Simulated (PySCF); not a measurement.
## A ladder for the ionisation energy of Rn

Rn [Rn] (1S) → Rn⁺ [Xe] 4f14 5d10 6s2 6p5 (2P). Scalar values calculated with PySCF 2.14 in aug-cc-pwCVTZ-DK3 (spin-free X2C; valence: [Xe] 4f14 5d10 frozen; valence and next inner shell: [Kr] 4d10 4f14 frozen). The spin-orbit shift comes from two-component X2C-1e calculations (generalised Hartree-Fock, GHF, and MP2 on its spinors, GMP2) in x2c-TZVPall-2c with one added diffuse shell each of s, p, d, f type: GMP2 gives 11.653 eV without and 10.611 eV with screened spin-orbit coupling, a shift of -1.042 eV (GHF: -1.083 eV). Sums use unrounded values; where a UHF row is shifted, it takes the GHF shift.

```csv
method,scalar (eV)
UHF,10.747
LDA,11.921
PBE,11.606
PBE0,11.661
r2SCAN,11.656
MP2 (valence),11.533
SCS-MP2 (valence),11.478
MP2 (valence and next inner shell),11.731
SCS-MP2 (valence and next inner shell),11.610
CCSD (valence),11.463
CCSD(T) (valence),11.509
```

Form a composite estimate from CCSD(T) (valence) and the spin-orbit shift, and compare it with the reference, 10.748 eV (measured; NIST Atomic Spectra Database, ionization energies).

11.509 + (-1.042) = 10.467 eV, an error of -0.281 eV.

The errors of the correlated levels include the incompleteness of the basis and the frozen core, so a lower level can come closer by cancellation.
